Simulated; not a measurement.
Results of a calculation; reference values are marked as such.
Rf, configuration [Rn] 5f14 6d2 7s2. Level of theory: scalar-relativistic Kohn-Sham, LDA (Slater exchange, Perdew-Wang correlation), spin-unpolarised, spherical densities, point nucleus (a radial shooting solver on a logarithmic mesh with Libxc functionals).

Radial electron density D(r) = 4 pi r^2 rho(r):

r (bohr),D(r) (e/bohr)
0.00107,47.94
0.001256,56.70
0.001473,66.59
0.001729,77.57
0.002013,88.87
0.002362,101.4
0.002772,114.3
0.003253,126.8
0.003817,138.3
0.00448,147.9
0.005215,154.3
0.00612,157.6
0.007182,156.9
0.008428,152.6
0.00989,145.8
0.01161,138.8
0.01351,135.0
0.01586,137.1
0.01861,147.4
0.02184,165.6
0.02562,187.4
0.02983,205.0
0.03501,212.6
0.04108,205.4
0.04821,187.6
0.05657,171.4
0.06639,169.8
0.07729,184.5
0.0907,204.3
0.1064,207.6
0.1249,185.2
0.1466,152.8
0.172,137.5
0.2002,146.2
0.235,158.6
0.2758,146.8
0.3236,110.5
0.3798,75.06
0.4421,60.14
0.5188,59.40
0.6088,58.16
0.7145,49.59
0.8384,37.83
0.9839,27.75
1.145,20.49
1.344,14.34
1.577,9.315
1.851,5.658
2.172,3.415
2.549,2.206
2.968,1.554
3.483,1.066
4.087,0.6665
4.796,0.3609
5.628,0.1646
6.605,0.06236
7.689,0.02081
9.023,0.005462
10.59,0.001193

D(r) has 5 maxima, at r = 0.00647, 0.0350, 0.101, 0.239, 0.549 bohr, and minima at 0.0141, 0.0623, 0.173, 0.479 bohr, inside which lie 1.80, 10.66, 30.29, 63.32 electrons.

The calculation behind this took 0.29 s (wall time) on one thread (processor not recorded).
